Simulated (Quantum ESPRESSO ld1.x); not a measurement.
Results of a calculation; reference values are marked as such.
Problem. The aim is the uranium ion U2+ in [Rn] 5f4. This ld1.x (Quantum ESPRESSO 7.5) run was made with `OMP_NUM_THREADS=1 ld1.x < ld1.in > ld1.out`. Can the result be used? Name any fault.

```
 &input
    zed=92.0,
    iswitch=1,
    rel=0,
    dft='PW',
    config='[Rn] 5f4',
    dx=0.003,
    prefix='ld1',
    max_out_wfc=37,
    file_charge='ld1.rho',
 /
```

Output (excerpt):

```
     Program LD1 v.7.5 starts

 %%%%%%%%%%%%%%%%%%%%%%%%%%%%%%%%%%%%%%%%%%%%%%%%%%%%%%%%%%%%%%%%%%%%%%%%%%%%%%
     Error in routine do_mesh (1):
     ndmx is too small
 %%%%%%%%%%%%%%%%%%%%%%%%%%%%%%%%%%%%%%%%%%%%%%%%%%%%%%%%%%%%%%%%%%%%%%%%%%%%%%

     stopping ...
```

Solution. No (refused). The line at issue: dx=0.003. The program stops in do_mesh with "ndmx is too small": the mesh holds 3500 points at most, so dx, xmin and rmax must fit that. The sound input gives -25657.9889 hartree.
